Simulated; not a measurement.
Isomers of CH6AlNSi, relaxed with PBE0-D4/def2-TZVP; electronic energies, one conformer each and not always the lowest. Functionals use def2-TZVPP; CBS adds triple-zeta CCSD(T) − MP2 to the MP2 limit of def2-TZVPP and def2-QZVPP.

Question: Order them by energy at frozen-core CCSD(T)/CBS, lowest first. (Estimate.)
A. `N=[C]([AlH2])[SiH3]`
B. `[AlH2]/[N]=C\[SiH3]`
C. `C[SiH]1[NH][AlH]1`
D. `[SiH3][CH]1[NH][AlH]1`
E. `[AlH2][CH]1N[SiH2]1`
F. `C=[N][AlH][SiH3]`
G. `C[N]1[AlH][SiH2]1`

Answer: C (0.0 kcal/mol), G (18.3 kcal/mol), F (22.0 kcal/mol), B (27.1 kcal/mol), D (42.3 kcal/mol), E (44.8 kcal/mol), A (48.6 kcal/mol).

Question: How do B3LYP, MP2/CBS(def2), PBE-D4, PBE0-D4 place them (kcal/mol, against `C[SiH]1[NH][AlH]1`)? (An estimate is asked.)

Answer: the program gave:
| isomer | B3LYP | MP2/CBS(def2) | PBE-D4 | PBE0-D4 |
| --- | --- | --- | --- | --- |
| `[SiH3][CH]1[NH][AlH]1` | 42.1 | 42.3 | 43.1 | 43.9 |
| `[AlH2]/[N]=C\[SiH3]` | 21.8 | 30.2 | 28.6 | 30.4 |
| `N=[C]([AlH2])[SiH3]` | 45.7 | 52.5 | 50.4 | 52.2 |
| `C=[N][AlH][SiH3]` | 16.5 | 26.5 | 21.3 | 23.2 |
| `[AlH2][CH]1N[SiH2]1` | 44.7 | 44.9 | 45.1 | 45.7 |
| `C[N]1[AlH][SiH2]1` | 17.0 | 19.0 | 16.9 | 17.5 |

B3LYP here is the variant with VWN-RPA as its local correlation; programs differ in this.

Wall-clock times of runs on species here (10 atoms): PBE-D4/def2-TZVPP single point (7 runs), 2.6 to 3.7 s each; PBE0-D4/def2-TZVP vibrational analysis (7 runs), 2.1 to 2.9 min each. They ran on 2 threads of various Arm Neoverse and Intel Xeon processors. The hosts were shared with other jobs. The program was a development build.
